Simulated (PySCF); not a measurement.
Magnetic shielding above rings: a mixed set.

NICS is the negative of the GIAO shielding at a point without a nucleus: at the ring centre (0) and 1 Å above and below it (1); zz is the component along the ring normal. Level: GIAO PBE0/pcSseg-1 (PySCF, non-relativistic, gas phase) on the GFN2-xTB geometries, one conformer each. Atom numbers follow the mapped SMILES.

Question: Order these rings by mean NICS(1)zz, lowest (most negative) first (ppm).
A. ring C2–C3–C4–C5–P6–C7 in `[SiH3:1][c:2]1[cH:3][cH:4][cH:5][p:6][cH:7]1`
B. ring C6–C7–C8 in `[CH3:1][CH2:2][C@@:3]([CH3:4])([SiH3:5])[C@@H:6]1[CH2:7][C@@H:8]1[F:9]`
C. ring N4–C5–C6 in `[NH2:1][CH2:2][C@:3]1([N:4]2[CH2:5][CH2:6]2)[CH2:7][CH2:8][SiH2:9]1`
D. ring C3–C4–C5–Si6–C7–C8 in `[CH3:1][CH2:2][C@@H:3]1[CH2:4][CH2:5][SiH2:6][CH2:7][C@H:8]1[F:9]`
E. ring C4–N5–N6–C8–C9 in `[CH3:1][CH:2]([CH3:3])[C:4]1=[N:5][N:6]([SiH3:7])[CH2:8][CH2:9]1`
F. ring C6–C7–Si8–C9 in `[CH3:1][C@H:2]([CH2:3][CH2:4][F:5])[CH:6]1[CH2:7][SiH2:8][CH2:9]1`
G. ring C3–C4–P5–C6–S7 in `[CH3:1][CH2:2][c:3]1[cH:4][p:5][cH:6][s:7]1`

Answer: A (-26.6), G (-25.3), C (-23.8), B (-19.6), E (-3.1), D (2.8), F (5.9).

| SMILES | ring | NICS(0) | NICS(1) | NICS(1)zz | HOMA | rms pucker (Å) | ring atoms with four or more neighbours |
| --- | --- | --- | --- | --- | --- | --- | --- |
| [SiH3]c1cccpc1 | 6-membered ring with P; formal bonds all aromatic | -6.7 | -10.5 | -26.6 | 0.94 | 0.00 | 0 |
| CCc1cpcs1 | 5-membered ring with P and S; formal bonds all aromatic | -11.2 | -11.1 | -25.3 | 0.75 | 0.00 | 0 |
| NC[C@]1(N2CC2)CC[SiH2]1 | 3-membered ring with N; formal bonds all single | -46.4 | -7.8 | -23.8 | – | 0.00 | 2 |
| CC[C@@](C)([SiH3])[C@@H]1C[C@@H]1F | 3-membered carbocycle; formal bonds all single | -38.3 | -8.2 | -19.6 | – | 0.00 | 3 |
| CC(C)C1=NN([SiH3])CC1 | 5-membered ring with 2 N; formal bonds 1 double, 4 single | -3.2 | -2.7 | -3.1 | – | 0.00 | 2 |
| CC[C@@H]1CC[SiH2]C[C@H]1F | 6-membered ring with Si; formal bonds all single | -1.7 | -2.0 | 2.8 | – | 0.24 | 6 |
| C[C@H](CCF)C1C[SiH2]C1 | 4-membered ring with Si; formal bonds all single | 0.6 | -0.8 | 5.9 | – | 0.09 | 4 |

NICS(0) gives another order. The isotropic NICS(1) gives another order. HOMA uses Krygowski's 1993 parameters; it is left out where a ring has a four-coordinate atom, a triple bond, no multiple bond or a kind of bond without parameters. NICS(1) and NICS(1)zz are means over the two faces.

Timing: 7 timed runs behind this (PBE0/pcSseg-1 NMR shielding; inputs of 14 to 24 atoms) needed 48 s to 2.5 min of wall time each (median 77 s), on one thread of various Arm Neoverse and Intel Xeon processors (where recorded). Some hosts were shared, so the times are rough.
